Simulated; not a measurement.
Reactions of `C[Se][SiH2][Se]C`.

Isolated molecules relaxed with PBE0-D4/def2-TZVP; ΔE leaves out vibrations. CCSD(T)/CBS adds triple-zeta CCSD(T) − MP2 to the extrapolated MP2 energy (def2 sets, frozen cores). This one scheme is used for every species. DFT in def2-TZVPP. Elements past krypton have def2 core potentials. For Ga, In, Se outer-core shells are correlated without core-valence functions, which leaves a few kJ/mol of doubt a bond. Scalar relativity is left out up to krypton. Each species was taken in one conformer, which may not be the lowest.

```csv
reaction,r2SCAN-D4 (kJ/mol)
`C[Se][SiH2][Se]C` + `ClB(Cl)Cl` → `C[Se][SiH2]Cl` + `C[Se]B(Cl)Cl`,-31
`C[Se][SiH2][Se]C` + `[SiH3]Cl` → `C[Se][SiH2]Cl` + `C[Se][SiH3]`,-1
`C[Se][SiH2][Se]C` + `O[SiH2]O` → 2 `C[Se][SiH2]O`,22
`C[Se][SiH2][Se]C` + `[CH3][GaH2]` → `[CH3][GaH][Se]C` + `C[Se][SiH3]`,-52
`C[Se][SiH2][Se]C` + `[AlH2][BH]Cl` → `C[Se][BH][AlH2]` + `C[Se][SiH2]Cl`,-54
`C[Se][SiH2][Se]C` + `ClBCl` → `C[Se]B(Cl)Cl` + `C[Se][SiH3]`,-7
`C[Se][SiH2][Se]C` + `C#C` → `C#C[Se]C` + `C[Se][SiH3]`,92
`C[Se][SiH2][Se]C` + `[Cl][InH2]` → `C[Se][InH][Cl]` + `C[Se][SiH3]`,-45
`C[Se][SiH2][Se]C` + `C[O][Al]([F])[Cl]` → `C[Se][Al]([F])[Cl]` + `CO[SiH2][Se]C`,-15
`C[Se][SiH2][Se]C` + `[OH][GaH][Cl]` → `C[Se][SiH2]O` + `C[Se][GaH][Cl]`,-68
```

Give the CCSD(T)/CBS values in the same order. (Estimate.)

Computed: -33, 1, 25, -52, -50, -3, 100, -49, -15, -67 kJ/mol.

Largest T1 diagnostic: 0.014, for `C[Se][BH][AlH2]`.

Wall times of runs on species here (4 to 13 atoms): PBE0-D4/def2-TZVPP single point (22 runs), 0.4 to 7 s each on 2 to 4 threads, plus one NVIDIA H100 GPU for 2 of the runs; PBE0-D4/def2-TZVP vibrational analysis (18 runs), 5.5 s to 4 min each on 2 to 4 threads, plus one NVIDIA H100 GPU for one of the runs. They ran on various AMD EPYC, Arm Neoverse and Intel Xeon processors (where recorded). Some hosts and some GPUs were shared, so the times are rough. The program was a development build.
